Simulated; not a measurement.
A set of 12 reactions (hydrogenolysis), with CCSD(T)/CBS values in kJ/mol:

| reaction | ΔE |
| --- | --- |
| `F[Si](Cl)(Cl)[SiH2]Cl` + H₂ → `F[Si]([SiH3])(Cl)Cl` + HCl | 66.7 |
| `N[SiH](F)/N=C/F` + H₂ → `F/C=N/[SiH2]F` + NH₃ | 53.0 |
| `P[SiH2]C1CC1` + H₂ → `[SiH3]C1CC1` + PH₃ | 4.7 |
| `O[Si](S)(Cl)Br` + H₂ → `O[SiH](S)Cl` + HBr | 74.0 |
| `[SiH3][GeH2][SiH2]Cl` + H₂ → `Cl[SiH2][GeH3]` + SiH₄ | 5.2 |
| `F[CH2][GaH][I]` + H₂ → `[GaH2][I]` + `CF` | -40.1 |
| `OB1OC1Br` + H₂ → `BrC1BO1` + H₂O | 88.7 |
| `O[Si](S)(Cl)Br` + H₂ → `O[SiH](S)Br` + HCl | 77.3 |
| `F[Si](Cl)(Cl)[SiH2]Cl` + H₂ → `Cl[SiH2][SiH](Cl)Cl` + H–F | 118.3 |
| `OCCCCCCO` + H₂ → `CCCCCO` + CH₃OH | -47.1 |
| `F[C@@H]1CCO[C@H]1F` + H₂ → `FC1CCOC1` + H–F | -60.2 |
| `[SiH3][SiH2]B[SeH]` + H₂ → `B[SeH]` + `[SiH3][SiH3]` | -19.5 |

Program: an electronic-structure code. Geometries: PBE0-D4/def2-TZVP. ΔE: electronic, gas phase. CCSD(T)/CBS is the MP2 limit (def2-TZVPP, def2-QZVPP) plus CCSD(T) − MP2 in def2-TZVPP, frozen cores. This one scheme is used for every species. Double bonds are as drawn, so ΔE can hold a change between cis and trans. DFT in def2-TZVPP. B3LYP here is the variant with VWN-RPA as its local correlation; programs differ in this. def2 core potentials past Kr. For Br, Ga, Ge, I, Se outer-core shells are correlated without core-valence functions, which leaves a few kJ/mol of doubt a bond. Scalar relativity is left out up to krypton. One conformer a species, not always the lowest.

Give the mean, mean absolute and largest difference (level minus CCSD(T)/CBS, kJ/mol) for: PBE-D4, r2SCAN-D4, PBE0-D4, B3LYP-D4, ωB97X-V, ωB97M-V, B2PLYP, PBE, r2SCAN, PBE0, CCSD(T)/def2-TZVPP, HF/def2-QZVPP, SCS-MP2/def2-QZVPP, HF/CBS(def2). (Estimate.)

The program gave:
```
             level   mean  mean absolute  largest
            PBE-D4    4.4            5.4     13.0
         r2SCAN-D4    5.7            5.9     17.6
           PBE0-D4    0.8            3.4      6.2
          B3LYP-D4    0.8            3.9     10.9
           ωB97X-V   -0.9            4.7     14.4
           ωB97M-V    0.6            4.2     11.9
            B2PLYP   -4.2            7.0    -10.2
               PBE   -1.2            5.1     11.6
            r2SCAN    4.2            4.8     17.2
              PBE0   -4.2            5.7     -8.2
CCSD(T)/def2-TZVPP   -2.7            4.1     -8.1
     HF/def2-QZVPP  -19.5           20.0    -39.7
SCS-MP2/def2-QZVPP   -1.5            2.9     -7.1
      HF/CBS(def2)  -19.5           20.0    -39.8
```

The largest T1 diagnostic in the set is 0.014, for `[SiH3][SiH2]B[SeH]` (customary mark 0.02).

CCSD(T)/CBS is a level of theory with its own doubt, and the functionals carry their triple-zeta basis error, so these figures describe this set and don't rank the functionals.

Wall times of runs on species here (2 to 22 atoms): PBE-D4/def2-TZVPP single point (33 runs), 0.1 to 5.5 s each on 2 to 4 threads, plus one NVIDIA H100 GPU for 2 of the runs; r2SCAN-D4/def2-TZVPP single point (33 runs), 0.2 to 8.5 s each on 2 to 4 threads, plus one NVIDIA H100 GPU for 2 of the runs; wB97X-V/def2-TZVPP single point (33 runs), 0.15 to 13 s each on 2 to 4 threads, plus one NVIDIA H100 GPU for 2 of the runs; CCSD(T)/def2-QZVPP single point (11 runs), 0.15 s to 3.2 min each on 2 threads; PBE0-D4/def2-TZVP relaxation (33 runs), 0.15 to 76 s each on 2 to 4 threads, plus one NVIDIA H100 GPU for 2 of the runs; PBE0-D4/def2-TZVP vibrational analysis (30 runs), 0.15 s to 4.8 min each on 2 to 4 threads. They ran on various AMD EPYC, Arm Neoverse and Intel Xeon processors (where recorded). Some hosts and some GPUs were shared, and the program was a development build.
